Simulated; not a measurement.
def2 core potentials replace the inner electrons of Sn.

Species: adamantane-like cage (HSn)3(n-butylSn)O6 (charge 0, multiplicity 1).

Q: Give a relaxed geometry from B3LYP-D3(BJ)/def2-SVP.

A: Several could match; the one computed here: the end point of this relaxation, one of several conformers.
Z-matrix (Å, degrees):
```
Sn
O 1 2.0005
Sn 2 1.9921 1 118.71
O 3 1.9943 2 104.93 1 -54.91
O 3 1.9944 2 104.86 1 55.05
Sn 5 1.9952 3 118.18 2 -54.94
O 6 1.9900 5 104.71 3 54.80
O 6 1.9948 7 104.92 1 54.95
Sn 8 1.9951 6 118.13 7 -54.61
O 9 1.9889 8 104.90 6 54.61
H 3 1.7006 2 114.06 1 -179.96
H 6 1.7007 7 114.32 1 -179.81
H 9 1.7007 10 114.44 1 179.85
C 1 2.1463 2 117.21 3 178.67
H 14 1.0997 1 106.02 2 72.49
H 14 1.1013 15 108.01 1 113.53
C 14 1.5321 15 112.86 16 124.52
H 17 1.1023 14 109.38 15 174.02
H 17 1.1044 18 106.03 14 118.06
C 17 1.5357 18 109.15 19 117.45
H 20 1.1036 17 108.13 18 -51.58
H 20 1.1050 21 105.93 17 -116.76
C 20 1.5287 21 109.29 22 -118.18
H 23 1.1012 20 111.19 21 55.58
H 23 1.1018 24 107.18 20 -122.71
H 23 1.1029 24 107.63 25 -115.39
```
